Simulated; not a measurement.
C₃H₇FGe (`C/[C]([GeH3])=C\F`), relaxed with RKS PBE0-D4/def2-TZVP in the Gaussian-basis code of the program from a PBE-D4/def2-SVP geometry. The force threshold is 0.005 eV/Å; the program also tests the step.

The species carries charge 0 and has multiplicity 1.

Start:

```xyz
12

C     1.456    0.488    0.155
C    -0.016    0.156    0.227
Ge   -0.843   -1.004   -1.107
C    -0.799    0.647    1.205
F    -0.310    1.458    2.168
H     1.616    1.581    0.037
H     1.982    0.188    1.086
H     1.962   -0.016   -0.691
H    -0.686   -0.380   -2.521
H    -0.135   -2.387   -1.113
H    -2.348   -1.188   -0.781
H    -1.878    0.455    1.334
```

(1) By how much does the energy fall, and how many steps does the optimiser take? (An estimate is asked.)

(2) Which bonds change most? (Best estimate.)

(3) Give the relaxed structure. (Estimate.)

## Answers

(1) Computed: 2.10 kcal/mol, in 19 steps, 2 of them rejected.

(2) The program gave: C2–C4 from 1.345 to 1.323 Å; C1–H7 from 1.111 to 1.090 Å; C4–H12 from 1.103 to 1.084 Å; C1–H6 from 1.111 to 1.094 Å.

(3) The calculation gave: 
```xyz
12

C     1.450    0.487    0.154
C    -0.003    0.142    0.258
Ge   -0.855   -0.879   -1.155
C    -0.761    0.502    1.282
F    -0.288    1.209    2.321
H     1.647    1.074   -0.748
H     1.792    1.060    1.016
H     2.060   -0.418    0.080
H    -0.736   -0.122   -2.490
H    -0.155   -2.241   -1.311
H    -2.337   -1.092   -0.810
H    -1.815    0.278    1.404
```

Wall-clock time of a run on this molecule (12 atoms): PBE0-D4/def2-TZVP relaxation, 83 s. It ran on 4 threads of Arm Neoverse V1. The host was shared with other jobs. The program was a development build.
